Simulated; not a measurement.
Db IV, configuration [Rn] 5f14 6d2.

All-electron calculation, scalar-relativistic Kohn-Sham, LDA (Slater exchange, Perdew-Wang correlation), spin-polarised, spherical densities, finite nucleus; open shells are filled with parallel spins first (spin-orbit coupling, left out, can overturn this in heavy ions); Fermi nuclear charge, rms radius 5.96 fm (estimated from 0.836 A^(1/3) + 0.57 fm). Program: a radial shooting solver on a logarithmic mesh with Libxc functionals.

Energy parts (hartree):
total: -39427.7929
kinetic: 49603.9106
electron-nucleus: -102693.9501
Hartree: 14246.3730
exchange-correlation: -584.1264

Orbitals (lengths in bohr, moments of r in powers of bohr; <r^-3> diverges for s and p1/2):
| orbital | occ. | eigenvalue (hartree) | <r^-3> | <r^4> | <r^2> |
|---|---|---|---|---|---|
| 1s down | 1 | -5936.507 | - | 9.336e-08 | 0.0001758 |
| 1s up | 1 | -5936.506 | - | 9.336e-08 | 0.0001758 |
| 2s up | 1 | -1172.472 | - | 0.00001187 | 0.002578 |
| 2s down | 1 | -1172.471 | - | 0.00001187 | 0.002578 |
| 2p up | 3 | -919.6637 | 85290 | 0.00001276 | 0.002516 |
| 2p down | 3 | -919.6622 | 85290 | 0.00001276 | 0.002516 |
| 3s up | 1 | -308.9032 | - | 0.0004188 | 0.01662 |
| 3s down | 1 | -308.9027 | - | 0.0004188 | 0.01662 |
| 3p up | 3 | -240.7124 | 21820 | 0.0005661 | 0.01902 |
| 3p down | 3 | -240.7118 | 21820 | 0.0005661 | 0.01902 |
| 3d up | 5 | -193.3389 | 2102 | 0.0004479 | 0.01607 |
| 3d down | 5 | -193.3378 | 2102 | 0.0004479 | 0.01607 |
| 4s up | 1 | -85.39604 | - | 0.007967 | 0.07478 |
| 4s down | 1 | -85.39478 | - | 0.007967 | 0.07478 |
| 4p up | 3 | -63.25469 | 6143 | 0.01207 | 0.09137 |
| 4p down | 3 | -63.25344 | 6143 | 0.01207 | 0.09137 |
| 4d up | 5 | -45.21259 | 552.4 | 0.01472 | 0.09852 |
| 4d down | 5 | -45.21115 | 552.4 | 0.01472 | 0.09852 |
| 4f up | 7 | -27.55496 | 128.8 | 0.01415 | 0.09110 |
| 4f down | 7 | -27.55365 | 128.8 | 0.01415 | 0.09109 |
| 5s up | 1 | -21.25185 | - | 0.1225 | 0.2967 |
| 5s down | 1 | -21.24911 | - | 0.1225 | 0.2967 |
| 5p up | 3 | -14.00978 | 1666 | 0.2152 | 0.3898 |
| 5p down | 3 | -14.00728 | 1666 | 0.2151 | 0.3897 |
| 5d up | 5 | -7.66222 | 127.9 | 0.3978 | 0.5166 |
| 5d down | 5 | -7.65932 | 128.0 | 0.3969 | 0.5162 |
| 6s up | 1 | -4.10022 | - | 2.695 | 1.374 |
| 6s down | 1 | -4.08286 | - | 2.657 | 1.366 |
| 6p up | 3 | -2.37101 | 270.3 | 7.149 | 2.201 |
| 6p down | 3 | -2.33811 | 275.0 | 6.987 | 2.176 |
| 5f up | 7 | -1.87358 | 18.07 | 1.753 | 0.9615 |
| 5f down | 7 | -1.86401 | 18.20 | 1.695 | 0.9496 |
| 6d up | 2 | -1.03972 | 10.80 | 36.35 | 4.799 |
| 6d down | 0 | -0.99015 | 10.99 | 37.30 | 4.823 |

The highest occupied level is 6d up at -28.292 eV. Spin moment in Bohr magnetons: 2. The density falls to 0.001 e/bohr^3 at r = 3.58 bohr.

The run behind this took 0.38 s on one thread (processor not recorded).
